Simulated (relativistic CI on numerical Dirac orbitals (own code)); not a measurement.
Computed by Dirac-Coulomb-Breit CI, KLI orbitals optimised for each configuration, a model potential for QED, unscaled Slater integrals (own radial code, finite nucleus).

The strongest absorption lines from the ground level of an ion, among the configurations computed and to levels below about 3510 eV (vacuum wavelength in nm, gf): 0.45866 (0.00045), 0.64266 (0.00028), 1.0714 (1.2), 1.1482 (0.15).

Problem. Which ion is it?
A. Ra⁷²⁺
B. Os⁶²⁺
C. Ra⁷⁴⁺
D. Ra⁷⁶⁺

Solution. C. Ra⁷⁴⁺ has 14 electrons and the ground level 3s2 3p2 3P_0; the strongest line goes to 3s2 3p 3d 3D°_1. The pattern of lines fixes the number of electrons, and along that sequence the line energies rise steadily with the charge (about as its square where n changes within one kind of shell, about linearly where n is kept but much faster in heavy ions where fine structure, which grows about as Z⁴, sets the gap, and irregularly where shells cross), which fixes Z. Configurations outside the model, such as inner-shell arrays, can give stronger lines. At this charge energies of transitions that change n are usually good to better than 1 %, and those within a shell (Δn = 0) to a few per cent.

LS names give the leading component of a level, which can be under half, so a name can repeat, a term be missing and a line seem to break the LS rules.

Timing: the calculation behind this took 0.46 s (wall time) on one thread (processor not recorded).
